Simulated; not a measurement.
The numbers below are computed, except where a source is named.
All-electron atom: Rn VII in [Hg]. Code: a radial shooting solver on a logarithmic mesh with Libxc functionals. Model: Dirac Kohn-Sham, PBE, spin-unpolarised, spherical densities, point nucleus.

Normalised radial functions P(r) = r R(r) (large component), r in bohr:

```
   r/bohr * 5s1/2, o 5p1/2, + 6s1/2 (the largest magnitude, 1.38, reaches the edge; | marks zero, & curves that meet)
0.0008982                             o+*
 0.001198                             o+ *
 0.001598                             |& *
 0.002148                             |o+ *
 0.002865                             |o+ *
 0.003821                             |o+  *
 0.005097                             | &  *
 0.006798                             | &  *
 0.009067                             | +o*
  0.01209                             |+ * o
  0.01613                             +*    o
  0.02169                          * +|      o
  0.02892                       *  +  |      o
  0.03858                     *    +  |     o
  0.05145                       *  +  | o
  0.06862                          o *+
  0.09153                    o        |  +   *
   0.1221                   o         |    +     *
   0.1628                          o  | +  *
   0.2189                    *    +   |        o
    0.292             *        +      |              o
   0.3894                        *   +|    o
   0.5194               o             |       +       *
   0.6927   o                         |        +                 *
   0.9239      o                     +|                     *
    1.232               + o           |         *
    1.644           +             o   |  *
     2.21                 +          o*
    2.947                        +    &
    3.931                            +&
    5.243                             &
```

5s1/2: eigenvalue -271.15 eV, 4 radial nodes at r = 0.0173, 0.0704, 0.182, 0.418 bohr, <r> = 0.768 bohr, 90 % of the charge inside 1.09 bohr. 5p1/2: eigenvalue -221.89 eV, 3 radial nodes at r = 0.0587, 0.174, 0.421 bohr, <r> = 0.810 bohr, 90 % of the charge inside 1.16 bohr. 6s1/2: eigenvalue -85.090 eV, 5 radial nodes at r = 0.0173, 0.0703, 0.181, 0.402, 0.900 bohr, <r> = 1.68 bohr, 90 % of the charge inside 2.37 bohr.

The run behind this took 0.22 s of wall time on one thread (processor not recorded).
